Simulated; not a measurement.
These are the eigenvalues of the occupied orbitals of an atom or ion with whole-number occupations (eV). All-electron calculation, Dirac Kohn-Sham, PBE, spin-unpolarised, spherical densities, point nucleus. Program: a radial shooting solver on a logarithmic mesh with Libxc functionals.

| orbital | eigenvalue |
|---|---|
| 1s1/2 | -110460.9 |
| 2s1/2 | -20976.62 |
| 2p1/2 | -20233.03 |
| 2p3/2 | -16796.19 |
| 3s1/2 | -5716.248 |
| 3p1/2 | -5379.920 |
| 3p3/2 | -4590.884 |
| 3d3/2 | -4057.011 |
| 3d5/2 | -3894.879 |
| 4s1/2 | -1883.252 |
| 4p1/2 | -1732.555 |
| 4p3/2 | -1526.321 |
| 4d3/2 | -1285.533 |
| 4d5/2 | -1246.922 |
| 4f5/2 | -930.9426 |
| 4f7/2 | -920.8238 |
| 5s1/2 | -833.8291 |
| 5p1/2 | -771.7565 |
| 5p3/2 | -711.7802 |

Which element is it, and in what charge state? The configuration may be excited. Open shells, if any, are shared by 2j + 1.

Answer. Z = 90, thorium, charge +25: Th25+ in [Kr] 4d10 4f14 5s2 5p3. The list shows which subshells hold electrons but not how many an open one holds; the 1s level, -4059.4 hartree, gives Z - s = 90.1 by -(Z - s)^2/2, which with screening and relativity narrows Z to a few neighbours, and the depths of the outer levels then fix element, charge and occupations together.

Timing: the run behind this took 0.14 s (wall time) on one thread (processor not recorded).
